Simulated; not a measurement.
input.yaml

```yaml
crystal:
  periodic: [false, false, false]
  atoms:
    - { symbol: W, position_ang: [0.0, 0.0, 0.0] }
    - { symbol: H, position_ang: [0.0, 0.0, 2.07] }
    - { symbol: H, position_ang: [1.72, 0.0, 0.0] }
    - { symbol: H, position_ang: [0.0, 1.72, 0.0] }
    - { symbol: H, position_ang: [-1.72, 0.0, 0.0] }
    - { symbol: H, position_ang: [0.0, -1.72, 0.0] }
    - { symbol: H, position_ang: [0.0, 0.0, -1.72] }
    - { symbol: Br, position_ang: [1.8861, 1.9648, 0.905] }
    - { symbol: H, position_ang: [0.6964, 0.7254, 2.129] }
basis:
  gaussian: { orbitals: def2-SVP }
hamiltonian:
  xc: r2scan
relax:
  f_tol: 0.15
  max_steps: 25
  restrain:
    - { distance: [0, 7], at: 3.77, k: 30.0 }
    - { distance: [8, 1], at: 1.86, k: 30.0 }
    - { distance: [0, 1], at: 1.72, k: 30.0 }
    - { distance: [8, 7], at: 1.55, k: 30.0 }
```

Launched with:

```bash
$ dft run input.yaml --threads 2 --pin off --max-ram 3072MiB --backend cpu --events-out ev --progress --plain --runs-dir out
```

Hardware: 2 threads of Intel(R) Xeon(R) Platinum 8488C (Sapphire Rapids), on a shared host.

**Question.** Roughly how long does this run take, and how much memory?

**Answer.** 34 s, with a peak of 0.18 GiB, for 11 ionic steps.
